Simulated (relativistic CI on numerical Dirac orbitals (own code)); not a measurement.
# What each ingredient does to the levels of Cf LXXX

Base calculation: Dirac-Coulomb-Breit CI, orbitals from a KLI potential per configuration, a model potential for QED, unscaled Slater integrals.

CI space (outside the closed core [Ne]): 3s2 3p6 3d, 3s2 3p5 3d2, 3s 3p6 3d2, 3s2 3p6 4s, 3s2 3p6 4p, 3s2 3p6 4d, 3s2 3p5 3d 4s, 3s2 3p6 4f, 3s2 3p5 3d 4p, 3s2 3p5 3d 4d, 3s2 3p5 3d 4f, 3s 3p6 3d 4s, 3s2 3p6 5s, 3s 3p6 3d 4p, 3p6 3d2 4p, 3s2 3p6 5p, 3s2 3p6 5d, 3s2 3p6 5f, 3s 3p6 3d 4d, 3s2 3p6 5g, 3s 3p6 3d 4f, 3p6 3d3, 3p5 3d4, 3p5 3d3 4s, 3p6 3d2 4s, 3p5 3d2 4s2, 3p6 3d2 4d, 3p5 3d3 4d, 3p5 3d2 4s 4d. Double excitations out of closed p, d and f shells are left out; levels of such configurations are missing from the list, as are those of other unlisted configurations, and high levels can miss mixing partners. These lack a partner that the ground configuration has and come out too high: 3s2 3p5 3d 4p, 3s2 3p5 3d 4f.

Variants: (1) P86 correlation estimate; (2) Breit term removed; (3) QED terms removed. Shifts of the energy above 3s2 3p6 3d 2D_3/2, in eV, for the lowest level and the first level of each name with at least 55 % of one term (blank where a level changes its place among those of its configuration and J or its character, or is not in the variant):

| Level | Base | Δ(1) | Δ(2) | Δ(3) |
| --- | --- | --- | --- | --- |
| 3s2 3p6 3d 2D_3/2 | 0.00 | 0.00 | 0.00 | 0.00 |
| 3s2 3p6 3d 2D_5/2 | 284.71 | 0.00 | +5.40 | -0.62 |
| 3s2 3p5 3d2 4D°_1/2 | 376.12 | +0.52 | +2.01 | +3.06 |
| 3s2 3p5 3d2 4G°_9/2 | 648.89 | +0.52 | +10.23 | +2.46 |
| 3s2 3p5 3d2 2H°_11/2 | 663.78 | +0.52 | +13.05 | +2.46 |
| 3s2 3p5 3d2 2G°_9/2 | 689.98 | +0.52 | +10.77 | +2.46 |
| 3s2 3p5 3d2 2F°_5/2 | 726.64 | +0.52 | +9.19 | +2.46 |
| 3s2 3p5 3d2 2P°_1/2 | 734.84 | +0.52 | +7.03 | +2.47 |
| 3s2 3p5 3d2 4G°_11/2 | 931.85 | +0.52 | +16.66 | +1.86 |
| 3s2 3p5 3d2 2H°_9/2 | 2062.01 | +0.52 | +26.06 | +2.36 |
| 3s 3p6 3d2 4F_3/2 | 2119.16 | +0.69 | +4.58 | +15.21 |
| 3s 3p6 3d2 4F_7/2 | 2398.77 | +0.69 | +11.49 | +14.60 |
| 3s 3p6 3d2 4P_3/2 | 2414.20 | +0.69 | +8.69 | +14.60 |
| 3s 3p6 3d2 2G_9/2 | 2422.11 | +0.69 | +13.84 | +14.60 |

At this charge energies of transitions that change n are usually good to better than 1 %, and those within a shell (Δn = 0) to a few per cent.

Ionisation energy from the two ground configurations alone: base 10743.3 eV; Breit term removed 10755.4 eV. The NIST ASD value (theoretical) is 10740 eV.

LS names give the leading component of a level, which can be under half, so a name can repeat, a term be missing and a line seem to break the LS rules.

Cost: 4 timed runs behind this needed 1.7 to 2.8 s of wall time each, on one thread of Arm Neoverse V2. The hosts were shared with other jobs.
